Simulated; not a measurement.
Am V, 91 electrons, occupied as [Rn] 5f5. Calculated with a radial shooting solver on a logarithmic mesh with Libxc functionals: Dirac Kohn-Sham, PBE, spin-unpolarised, spherical densities, finite nucleus; open shells fill j = l - 1/2 first; Fermi nuclear charge, rms radius 5.9048 fm. Some entries of the table are withheld. Estimate them.

| orbital | occ. | eigenvalue (eV) | <r^2> (bohr^2) |
|---|---|---|---|
| 1s1/2 | 2 | (1) | 0.0002392 |
| 2s1/2 | 2 | -23692.70 | 0.003502 |
| 2p1/2 | 2 | -22901.98 | (2) |
| 2p3/2 | 4 | -18407.99 | (3) |
| 3s1/2 | 2 | -6075.072 | 0.02267 |
| 3p1/2 | 2 | -5708.223 | 0.02028 |
| 3p3/2 | 4 | -4664.073 | 0.02635 |
| 3d3/2 | 4 | -4078.734 | 0.01969 |
| 3d5/2 | 6 | -3870.721 | 0.02130 |
| 4s1/2 | 2 | -1608.735 | 0.1044 |
| 4p1/2 | 2 | -1440.448 | (4) |
| 4p3/2 | 4 | -1163.785 | (5) |
| 4d3/2 | 4 | -894.9652 | 0.1286 |
| 4d5/2 | 6 | -844.6074 | 0.1370 |
| 4f5/2 | 6 | -490.8465 | (6) |
| 4f7/2 | 8 | -477.3593 | (7) |
| 5s1/2 | 2 | -395.1831 | 0.4392 |
| 5p1/2 | 2 | -327.9709 | 0.4729 |
| 5p3/2 | 4 | -259.8050 | 0.5944 |
| 5d3/2 | 4 | -160.7241 | 0.7361 |
| 5d5/2 | 6 | -150.4971 | 0.7866 |
| 6s1/2 | 2 | (8) | 2.043 |
| 6p1/2 | 2 | (9) | 2.477 |
| 6p3/2 | 4 | (10) | 3.196 |
| 5f5/2 | 5 | -44.8290 | 1.652 |
| 5f7/2 | 0 | -43.4564 | 1.727 |

Answer. 
(1) 1s1/2 eigenvalue (eV): -125121.0
(2) 2p1/2 <r^2> (bohr^2): 0.002392
(3) 2p3/2 <r^2> (bohr^2): 0.003553
(4) 4p1/2 <r^2> (bohr^2): 0.1036
(5) 4p3/2 <r^2> (bohr^2): 0.1303
(6) 4f5/2 <r^2> (bohr^2): 0.1281
(7) 4f7/2 <r^2> (bohr^2): 0.1322
(8) 6s1/2 eigenvalue (eV): -91.4811
(9) 6p1/2 eigenvalue (eV): -71.0186
(10) 6p3/2 eigenvalue (eV): -58.8317

Cost: the run behind this took 0.21 s (wall time) on one thread (processor not recorded).
